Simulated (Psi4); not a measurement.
C₅H₁₁N₂, charge -1, singlet, at a GFN2-xTB geometry (a state made from the parent by changing its charge) (a gas-phase anion, which may not be bound at this level); CCSD(T)/STO-3G in Psi4.

Psi4 was given this input:
```
memory 2 GB

molecule mol {
-1 1
  C     2.435143    0.884694    0.249602
  C     1.252023   -0.057077    0.052239
  N     1.599081   -1.267573   -0.304728
  N     0.091275    0.525954    0.284907
  C    -1.109585   -0.236654    0.141229
  C    -2.208855    0.420073    0.989493
  C    -1.583454   -0.309320   -1.327766
  H     2.455383    1.251688    1.275885
  H     3.360093    0.353213    0.034698
  H     2.344586    1.744250   -0.414472
  H     0.780041   -1.874557   -0.420060
  H    -1.005313   -1.291508    0.499754
  H    -2.353693    1.446334    0.658817
  H    -1.905530    0.438441    2.034085
  H    -3.152390   -0.122815    0.901243
  H    -2.509556   -0.882257   -1.421903
  H    -1.746773    0.698749   -1.705978
  H    -0.810962   -0.780510   -1.932099
}

set basis sto-3g
set reference rhf
set freeze_core true
set mp2_type conv
set scf_type pk
set puream true
set d_convergence 1e-8

energy('ccsd(t)')
print_variables()
```

It wrote (shortened):

```
   => Loading Basis Set <=

    Name: STO-3G
    Role: ORBITAL
    Keyword: BASIS

         ---------------------------------------------------------
                                   SCF
               by Justin Turney, Rob Parrish, Andy Simmonett
                          and Daniel G. A. Smith
                              RHF Reference
         ---------------------------------------------------------

  ==> Geometry <==

    Molecular point group: c1
    Full point group: C1

    Geometry (in Angstrom), charge = -1, multiplicity = 1:

       Center              X                  Y                   Z               Mass
    ------------   -----------------  -----------------  -----------------  -----------------
         C            2.389591773374     0.894539870153     0.244696018954    12.000000000000
         C            1.206471773374    -0.047231129847     0.047333018954    12.000000000000
         N            1.553529773374    -1.257727129847    -0.309633981046    14.003074004430
         N            0.045723773374     0.535799870153     0.280001018954    14.003074004430
         C           -1.155136226626    -0.226808129847     0.136323018954    12.000000000000
         C           -2.254406226626     0.429918870153     0.984587018954    12.000000000000
         C           -1.629005226626    -0.299474129847    -1.332671981046    12.000000000000
         H            2.409831773374     1.261533870153     1.270979018954     1.007825032230
         H            3.314541773374     0.363058870153     0.029792018954     1.007825032230
         H            2.299034773374     1.754095870153    -0.419377981046     1.007825032230
         H            0.734489773374    -1.864711129847    -0.424965981046     1.007825032230
         H           -1.050864226626    -1.281662129847     0.494848018954     1.007825032230
         H           -2.399244226626     1.456179870153     0.653911018954     1.007825032230
         H           -1.951081226626     0.448286870153     2.029179018954     1.007825032230
         H           -3.197941226626    -0.112969129847     0.896337018954     1.007825032230
         H           -2.555107226626    -0.872411129847    -1.426808981046     1.007825032230
         H           -1.792324226626     0.708594870153    -1.710883981046     1.007825032230
         H           -0.856513226626    -0.770664129847    -1.937004981046     1.007825032230

  Running in c1 symmetry.

[...]
  @RHF Final Energy:  -300.72047662357033
    Total Energy =                       -300.7204766235703346
[...]
             17  13         0.0069846204

    Largest TIjAb Amplitudes:
     20  20   0   0        -0.1257970949
     17  17   0   0        -0.0726334727
     10  10   9   9        -0.0342425408
     14  14   3   3        -0.0314459111
     19  20  16   0         0.0303107095
     20  19   0  16         0.0303107095
     11  11   6   6        -0.0281810765
     13  13   1   1        -0.0226707722
     15  20  15   0        -0.0219885044
     20  15   0  15        -0.0219885044

    SCF energy       (wfn)                    = -300.720476623570335
    Reference energy (file100)                = -300.720476623568288

    Opposite-spin MP2 correlation energy      =   -0.310119996344167
    Same-spin MP2 correlation energy          =   -0.054247489761478
    Singles MP2 correlation energy            =   -0.000000000000000
    MP2 correlation energy                    =   -0.364367486105645
      * MP2 total energy                      = -301.084844109673952

    Opposite-spin CCSD correlation energy     =   -0.408650324946846
    Same-spin CCSD correlation energy         =   -0.047157479698384
    Singles CCSD correlation energy           =    0.000000000000000
    CCSD correlation energy                   =   -0.455807804645230
      * CCSD total energy                     = -301.176284428213535

            **************************
            *                        *
            *        CCTRIPLES       *
            *                        *
            **************************

    Wave function   =    CCSD_T
    Reference wfn   =      RHF

    Nuclear Rep. energy (wfn)                =  306.151694210375581
    SCF energy          (wfn)                = -300.720476623570335
    Reference energy    (file100)            = -300.720476623568288
    CCSD energy         (file100)            =   -0.455807804645230
    Total CCSD energy   (file100)            = -301.176284428213535

    Number of ijk index combinations:             1771
    Approx. words needed per explicit thread:           23328
    Number of threads for explicit ijk threading:    1

    MKL num_threads set to 1 for explicit threading.

    (T) energy                                =   -0.009359502777502
      * CCSD(T) total energy                  = -301.185643930991034

  Variable Map:
  ----------------------------------------------------------------------------
[...]
  Array Variable Map:
  ----------------------------------------------------------------------------
[...]
[...]
```
